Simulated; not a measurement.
Reactions of `[SiH3]P`.

Program: an electronic-structure code. Geometries: PBE0-D4/def2-TZVP. ΔE: electronic, gas phase. CBS: MP2 limit from def2 TZ/QZ plus the TZ coupled-cluster correction, frozen cores. This one scheme is used for every species. Double bonds are as drawn, so ΔE can hold a change between cis and trans. Functionals use def2-TZVPP. def2 core potentials past Kr. For Sn outer-core shells are correlated without core-valence functions, which leaves a few kJ/mol of doubt a bond. One conformer a species, not always the lowest.

```
                                                          reaction  CCSD/CBS(def2) (kJ/mol)  HF/CBS(def2) (kJ/mol)  ωB97X-V (kJ/mol)  PBE-D4 (kJ/mol)
                   `[SiH3]P` + `CCN[SiH3]` → `CCN([SiH3])P` + SiH₄                       31                     29                29               39
                               `[SiH3]P` + `CBN` → `CB(N)P` + SiH₄                        8                     10                 7                9
           `[SiH3]P` + `FC1N[SiH2]1` → `FC1([SiH3])N[SiH2]1` + PH₃                       28                     33                28               31
`[SiH3]P` + `[OH][SnH]([F])[F]` → `[OH][Sn]([F])([F])[SiH3]` + PH₃                      -26                    -21               -23              -26
                     `[SiH3]P` + `N#C[SiH3]` → `N#C[SiH2]P` + SiH₄                       -1                      2                -1               -3
                       `[SiH3]P` + `SC1CO1` → `[SiH3]SC1CO1` + PH₃                      -39                    -42               -38              -33
           `[SiH3]P` + `C/C(Cl)=C/F` → `C/C(Cl)=C(\F)[SiH3]` + PH₃                       24                     28                22               27
                     `[SiH3]P` + `O=CNCF` → `O=CNC(F)[SiH3]` + PH₃                       46                     49                44               48
                              `[SiH3]P` + CH₃OH → `CO[SiH3]` + PH₃                      -69                    -88               -68              -50
                    `[SiH3]P` + `[OH][AlH2]` → `[AlH2][O]P` + SiH₄                       27                     -1                26               42
```

Problem. Give the CCSD(T)/CBS values in the same order. (An estimate is asked.)

Solution. The calculation gave: 29, 7, 27, -25, -2, -39, 22, 46, -67, 31 kJ/mol.

Largest T1 diagnostic: 0.015, for `O=CNC(F)[SiH3]`.

Wall times of runs on species here (4 to 15 atoms): PBE-D4/def2-TZVPP single point (23 runs), 0.6 to 12 s each on 2 to 4 threads, plus one NVIDIA H100 GPU for 2 of the runs; wB97X-V/def2-TZVPP single point (23 runs), 1.9 to 18 s each on 2 to 4 threads, plus one NVIDIA H100 GPU for 2 of the runs; PBE0-D4/def2-TZVP relaxation (23 runs), 2 s to 1.7 min each on 2 to 4 threads, plus one NVIDIA H100 GPU for 3 of the runs; PBE0-D4/def2-TZVP vibrational analysis (17 runs), 8.5 s to 5 min each on 2 to 4 threads. They ran on various AMD EPYC, Arm Neoverse and Intel Xeon processors (where recorded). Some hosts and some GPUs were shared, so the times are rough. The program was a development build.
